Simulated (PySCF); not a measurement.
Isomers of C3H9ClOSi2.

All values: PBE0/pcSseg-1 (PySCF) at GFN2-xTB geometries, gas phase, one conformer each.

Question: Rank by LUMO energy, lowest first.
A. `[CH3:1][C@@H:2]1[CH2:3][SiH2:4][O:5][Si@H:6]1[Cl:7]` with C1–C2–C3–Si4 -158°, C2–C3–Si4–O5 26°, C3–Si4–O5–Si6 -8°, Si4–O5–Si6–Cl7 -127°
B. `[Cl:1][C@H:2]1[CH2:3][CH2:4][SiH2:5][O:6][SiH2:7]1` with Cl1–C2–C3–C4 -170°, C2–C3–C4–Si5 -66°, C3–C4–Si5–O6 34°, C4–Si5–O6–Si7 -10°
C. `C[C@@H]1[SiH2]O[Si@@]1(C)Cl`
D. `[CH2:1]=[CH:2][C@@H:3]([Cl:4])[SiH2:5][SiH2:6][OH:7]` with C1–C2–C3–Cl4 134°, C2–C3–Si5–Si6 -176°, C3–Si5–Si6–O7 -166°, Si5–Si6–O7–H 180°
E. `[CH2:1]=[CH:2][Si@@H:3]([O:4][CH3:5])[SiH2:6][Cl:7]` with C1–C2–Si3–O4 -17°, C2–Si3–O4–C5 -62°, C2–Si3–Si6–Cl7 64°
F. `[CH3:1][Si@@H:2]([CH:3]=[O:4])[SiH2:5][CH2:6][Cl:7]` with C1–Si2–C3–O4 115°, C1–Si2–Si5–C6 89°, Si2–Si5–C6–Cl7 -52°

Answer: F (-1.47 eV), E (-1.00 eV), D (-0.62 eV), C (-0.25 eV), B (0.03 eV), A (0.35 eV).

Question: Rank by HOMO energy, highest first.
A. `[CH3:1][Si@@H:2]([CH:3]=[O:4])[SiH2:5][CH2:6][Cl:7]` with C1–Si2–C3–O4 115°, C1–Si2–Si5–C6 89°, Si2–Si5–C6–Cl7 -52°
B. `[CH2:1]=[CH:2][C@@H:3]([Cl:4])[SiH2:5][SiH2:6][OH:7]` with C1–C2–C3–Cl4 134°, C2–C3–Si5–Si6 -176°, C3–Si5–Si6–O7 -166°, Si5–Si6–O7–H 180°
C. `[CH2:1]=[CH:2][SiH2:3][C@H:4]([Cl:5])[SiH2:6][OH:7]` with C1–C2–Si3–C4 8°, C2–Si3–C4–Cl5 -171°, Si3–C4–Si6–O7 177°, C4–Si6–O7–H -49°
D. `[CH3:1][C@@H:2]1[CH2:3][SiH2:4][O:5][Si@H:6]1[Cl:7]` with C1–C2–C3–Si4 -158°, C2–C3–Si4–O5 26°, C3–Si4–O5–Si6 -8°, Si4–O5–Si6–Cl7 -127°
E. `[Si@]1(Cl)(C)[C@@H]([SiH2]O1)C`

Answer: A (-6.93 eV), B (-7.40 eV), E (-7.72 eV), C (-7.97 eV), D (-8.10 eV).

Question: Rank by the highest IAO charge on any atom, highest value first.
A. `[CH3:1][O:2][SiH2:3]/[CH:4]=[CH:5]\[SiH2:6][Cl:7]` with C1–O2–Si3–C4 -179°, O2–Si3–C4–C5 1°, C4–C5–Si6–Cl7 180°
B. `[Cl:1][C@H:2]1[CH2:3][CH2:4][SiH2:5][O:6][SiH2:7]1` with Cl1–C2–C3–C4 -170°, C2–C3–C4–Si5 -66°, C3–C4–Si5–O6 34°, C4–Si5–O6–Si7 -10°
C. `[CH3:1][Si@@H:2]([CH:3]=[O:4])[SiH2:5][CH2:6][Cl:7]` with C1–Si2–C3–O4 115°, C1–Si2–Si5–C6 89°, Si2–Si5–C6–Cl7 -52°
D. `C[C@@H]1[SiH2]O[Si@@]1(C)Cl`
E. `[CH3:1][C@@H:2]1[CH2:3][SiH2:4][O:5][Si@H:6]1[Cl:7]` with C1–C2–C3–Si4 -158°, C2–C3–Si4–O5 26°, C3–Si4–O5–Si6 -8°, Si4–O5–Si6–Cl7 -127°
F. `[CH2:1]=[CH:2][Si@@H:3]([O:4][CH3:5])[SiH2:6][Cl:7]` with C1–C2–Si3–O4 -17°, C2–Si3–O4–C5 -62°, C2–Si3–Si6–Cl7 64°

Answer: D (+1.232 e), E (+1.122 e), B (+1.019 e), A (+1.001 e), F (+0.865 e), C (+0.563 e).

All values together:

```json
{"SMILES": "CO[SiH2]/C=C\\[SiH2]Cl", "μ (D)": "3.87", "HOMO (eV)": "-8.07", "LUMO (eV)": "-1.03", "lowest IAO charge (e)": "-0.627 (O)", "highest IAO charge (e)": "+1.001 (Si)", "lowest Hirshfeld charge (e)": "-0.182 (O)", "highest Hirshfeld charge (e)": "+0.404 (Si)"}
{"SMILES": "C=C[Si@@H](OC)[SiH2]Cl", "μ (D)": "3.12", "HOMO (eV)": "-7.72", "LUMO (eV)": "-1.00", "lowest IAO charge (e)": "-0.642 (O)", "highest IAO charge (e)": "+0.865 (Si)", "lowest Hirshfeld charge (e)": "-0.225 (O)", "highest Hirshfeld charge (e)": "+0.330 (Si)"}
{"SMILES": "C[C@@H]1[SiH2]O[Si@@]1(C)Cl", "μ (D)": "2.60", "HOMO (eV)": "-7.72", "LUMO (eV)": "-0.25", "lowest IAO charge (e)": "-0.908 (O)", "highest IAO charge (e)": "+1.232 (Si)", "lowest Hirshfeld charge (e)": "-0.343 (O)", "highest Hirshfeld charge (e)": "+0.431 (Si)"}
{"SMILES": "C[Si@@H](C=O)[SiH2]CCl", "μ (D)": "1.25", "HOMO (eV)": "-6.93", "LUMO (eV)": "-1.47", "lowest IAO charge (e)": "-0.694 (C)", "highest IAO charge (e)": "+0.563 (Si)", "lowest Hirshfeld charge (e)": "-0.210 (O)", "highest Hirshfeld charge (e)": "+0.270 (Si)"}
{"SMILES": "Cl[C@H]1CC[SiH2]O[SiH2]1", "μ (D)": "2.05", "HOMO (eV)": "-7.80", "LUMO (eV)": "0.03", "lowest IAO charge (e)": "-0.887 (O)", "highest IAO charge (e)": "+1.019 (Si)", "lowest Hirshfeld charge (e)": "-0.310 (O)", "highest Hirshfeld charge (e)": "+0.413 (Si)"}
{"SMILES": "C=C[SiH2][C@H](Cl)[SiH2]O", "μ (D)": "1.33", "HOMO (eV)": "-7.97", "LUMO (eV)": "-0.61", "lowest IAO charge (e)": "-0.787 (O)", "highest IAO charge (e)": "+1.027 (Si)", "lowest Hirshfeld charge (e)": "-0.308 (O)", "highest Hirshfeld charge (e)": "+0.382 (Si)"}
{"SMILES": "C[C@@H]1C[SiH2]O[Si@H]1Cl", "μ (D)": "2.71", "HOMO (eV)": "-8.10", "LUMO (eV)": "0.35", "lowest IAO charge (e)": "-0.891 (O)", "highest IAO charge (e)": "+1.122 (Si)", "lowest Hirshfeld charge (e)": "-0.320 (O)", "highest Hirshfeld charge (e)": "+0.412 (Si)"}
{"SMILES": "C=C[C@@H](Cl)[SiH2][SiH2]O", "μ (D)": "1.78", "HOMO (eV)": "-7.40", "LUMO (eV)": "-0.62", "lowest IAO charge (e)": "-0.801 (O)", "highest IAO charge (e)": "+0.746 (Si)", "lowest Hirshfeld charge (e)": "-0.314 (O)", "highest Hirshfeld charge (e)": "+0.308 (Si)"}
```

Conformers: `[CH3:1][O:2][SiH2:3]/[CH:4]=[CH:5]\[SiH2:6][Cl:7]` with C1–O2–Si3–C4 -179°, O2–Si3–C4–C5 1°, C4–C5–Si6–Cl7 180°; `[CH2:1]=[CH:2][Si@@H:3]([O:4][CH3:5])[SiH2:6][Cl:7]` with C1–C2–Si3–O4 -17°, C2–Si3–O4–C5 -62°, C2–Si3–Si6–Cl7 64°; `[CH3:1][Si@@H:2]([CH:3]=[O:4])[SiH2:5][CH2:6][Cl:7]` with C1–Si2–C3–O4 115°, C1–Si2–Si5–C6 89°, Si2–Si5–C6–Cl7 -52°; `[Cl:1][C@H:2]1[CH2:3][CH2:4][SiH2:5][O:6][SiH2:7]1` with Cl1–C2–C3–C4 -170°, C2–C3–C4–Si5 -66°, C3–C4–Si5–O6 34°, C4–Si5–O6–Si7 -10°; `[CH2:1]=[CH:2][SiH2:3][C@H:4]([Cl:5])[SiH2:6][OH:7]` with C1–C2–Si3–C4 8°, C2–Si3–C4–Cl5 -171°, Si3–C4–Si6–O7 177°, C4–Si6–O7–H -49°; `[CH3:1][C@@H:2]1[CH2:3][SiH2:4][O:5][Si@H:6]1[Cl:7]` with C1–C2–C3–Si4 -158°, C2–C3–Si4–O5 26°, C3–Si4–O5–Si6 -8°, Si4–O5–Si6–Cl7 -127°; `[CH2:1]=[CH:2][C@@H:3]([Cl:4])[SiH2:5][SiH2:6][OH:7]` with C1–C2–C3–Cl4 134°, C2–C3–Si5–Si6 -176°, C3–Si5–Si6–O7 -166°, Si5–Si6–O7–H 180°.

Cost: 8 timed runs behind this (PBE0/pcSseg-1 NMR shielding; inputs of 16 atoms) needed 26 to 61 s of wall time each (median 49 s), on one thread of various Arm Neoverse and Intel Xeon processors. The hosts were shared with other jobs, which can slow a run.
